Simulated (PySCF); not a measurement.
Input for PySCF:
```python
from pyscf import gto, scf, dft

mol = gto.M(
    atom='''
C    -2.00424668   -0.41392756    0.05397322
Si   -0.02869839   -0.00592694    0.00077283
Cl    0.61613008   -1.24640386   -1.42202929
Cl   -0.01476030    1.93265254   -0.46898025
Cl    0.54014561   -0.45049691    1.86026918
H    -2.11676567   -1.46265474    0.30566865
H    -2.45099666    0.22153514    0.81057179
H    -2.41074186   -0.20011778   -0.92831332
''',
    basis='sto-3g',
    charge=1,
    spin=1,
    verbose=4,
)

mf = dft.UKS(mol)
mf.xc = 'b3lyp'
mf = mf.density_fit(auxbasis='def2-universal-jkfit')
mf.kernel()
```

Task: What does this run give for the <S^2>, HOMO energy, number of basis functions, total energy, Mulliken (on the basis functions themselves) charges in atom order?

Result: 
* **<S^2>**: 0.754
* **HOMO energy**: -13.91 eV
* **number of basis functions**: 44
* **total energy**: -1690.9247 Eh
* **Mulliken (on the basis functions themselves) charges in atom order**: C1 -0.29, Si2 0.96, Cl3 -0.05, Cl4 -0.05, Cl5 -0.05, H6 0.17, H7 0.17, H8 0.17

These values belong to the state on which the SCF converged, which isn't shown to be the lowest.

Task: Roughly what does it cost on one core?

Result: roughly 10 core-seconds.
